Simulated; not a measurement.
C₂H₆MoO₄, SMILES `C[O][Mo](=[O])(=[O])[O]C`, relaxed with RKS PBE-D4/def2-SVP from a rough embedded geometry. The force threshold is 0.03 eV/Å; the program also tests the step.

The species carries charge 0 and has multiplicity 1. Mo takes the def2 core potential.

Start:

```xyz
13

C    -0.444    0.002   -2.025
O    -0.084    1.082   -1.251
Mo    1.221    0.369    0.174
O     1.705    1.853    1.246
O     2.673   -0.309   -0.618
O     0.313   -1.029    1.287
C    -0.795   -0.363    1.879
H    -0.775   -0.797   -1.372
H    -1.146    0.254   -2.828
H     0.526   -0.380   -2.567
H    -1.390   -1.134    2.429
H    -1.424    0.091    1.077
H    -0.380    0.361    2.569
```

Q: How much energy does the relaxation release, and in how many steps? (Best estimate.)

A: the program gave: 2.01 eV, in 24 steps, 2 of them rejected.

Q: Which bonds change most? (Best estimate.)

A: Computed: O2–Mo3 from 2.060 to 1.870 Å; Mo3–O4 from 1.893 to 1.705 Å; Mo3–O6 from 2.004 to 1.871 Å; Mo3–O5 from 1.787 to 1.705 Å.

Q: Give the relaxed structure. (Estimate.)

A: Computed: 
```xyz
13

C    -0.148    0.061   -2.786
O    -0.179    0.516   -1.449
Mo    0.827    0.276    0.110
O     1.287    1.793    0.736
O     2.227   -0.621   -0.270
O    -0.172   -0.635    1.403
C    -0.732   -0.354    2.669
H    -1.068   -0.525   -3.001
H    -0.117    0.933   -3.474
H     0.739   -0.582   -2.978
H    -0.352   -1.086    3.414
H    -1.838   -0.448    2.616
H    -0.475    0.673    3.010
```
